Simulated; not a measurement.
Total energies of Cu(hfac)(C2Me2) (C₉H₇CuF₆O₂) from the program at PBE0-D4/def2-TZVP, gas phase (1 Eh = 27.2114 eV = 2625.5 kJ/mol). The reference geometry is relaxed at PBE-D4/def2-SVP.

```xyz
25

Cu   -0.097   -0.026   -0.835
O     1.421   -0.440    0.333
C     1.342   -0.321    1.594
C     2.655   -0.681    2.324
F     3.089   -1.895    1.932
F     2.518   -0.701    3.669
F     3.610    0.223    2.019
C     0.244    0.110    2.367
C    -0.982    0.523    1.805
C    -2.077    1.051    2.758
F    -3.270    0.507    2.453
F    -2.184    2.392    2.629
F    -1.814    0.781    4.056
O    -1.318    0.557    0.582
H     0.354    0.140    3.457
C     0.290   -0.400   -2.729
C     1.551   -0.923   -3.276
C    -0.896    0.035   -2.637
C    -2.254    0.474   -2.991
H     1.817   -1.894   -2.811
H     1.472   -1.069   -4.373
H     2.393   -0.229   -3.075
H    -2.451    0.307   -4.070
H    -2.394    1.553   -2.775
H    -3.020   -0.073   -2.405
```

```csv
state,geometry,energy (Eh)
charge 0 singlet,reference,-2736.33132
charge 1 doublet,reference,-2736.01018
charge -1 doublet,reference,-2736.36089
free Cu atom (doublet),–,-1640.24417
free O atom (triplet),–,-75.01860
free C atom (triplet),–,-37.80537
free F atom (doublet),–,-99.67617
free H atom (doublet),–,-0.50104
```

Single mean-field runs in def2-TZVP are fitted with def2-universal-jkfit.

Problem. Work out the vertical ionisation energy to the doublet.

Solution. E(charge 1 doublet) − E(charge 0 singlet) = -2736.01018 − (-2736.33132) = 0.32114 Eh = 8.74 eV. For comparison, −ε of the highest occupied level is 7.21 eV at this level, 1.53 eV less.

Problem. Work out the vertical electron affinity, to the doublet.

Solution. E(charge 0 singlet) − E(charge -1 doublet) = -2736.33132 − (-2736.36089) = 0.02957 Eh = 0.80 eV. The basis lacks diffuse functions, which makes affinities too small.

Problem. Give the fundamental gap IE − EA, the Mulliken electronegativity (IE + EA)/2 and the hardness (IE − EA)/2.

Solution. From the values in Eh: IE − EA = 0.32114 − 0.02957 = 0.29157 Eh = 7.93 eV; (IE + EA)/2 = 4.77 eV; (IE − EA)/2 = 3.97 eV. The HOMO–LUMO gap of the same run is 4.80 eV, 3.13 eV smaller than the fundamental gap.

Problem. What is the binding energy per atom against free atoms?

Solution. Atoms: 1 × (-1640.24417) + 2 × (-75.01860) + 9 × (-37.80537) + 6 × (-99.67617) + 7 × (-0.50104) = -2732.09400 Eh. Binding: -2732.09400 − (-2736.33132) = 4.23732 Eh = 115.30 eV, or 4.61 eV for each of 25 atoms (no zero-point energy, no counterpoise term).

At PBE0-D4/def2-TZVP the highest occupied level of the charge -1 doublet lies above zero (up to 0.86 eV). By energy differences its removal costs 0.80 eV (vertical, to the charge 0 singlet, at PBE0-D4/def2-TZVP); self-interaction error and the lack of diffuse functions both raise the level.

Timing: 3 timed runs behind this (PBE0-D4/def2-TZVP single point; inputs of 25 atoms) needed 4.1 to 8 s of wall time each, on one NVIDIA H100 GPU, with 2 threads of AMD EPYC 7R13. Launch command: `dft run in.yaml --threads 2 --pin off --events-out ev --progress --plain --max-ram 31744MiB --backend cuda --devices 0, --max-vram 18GiB`. The hosts and some GPUs were shared with other jobs. The program was a development build.
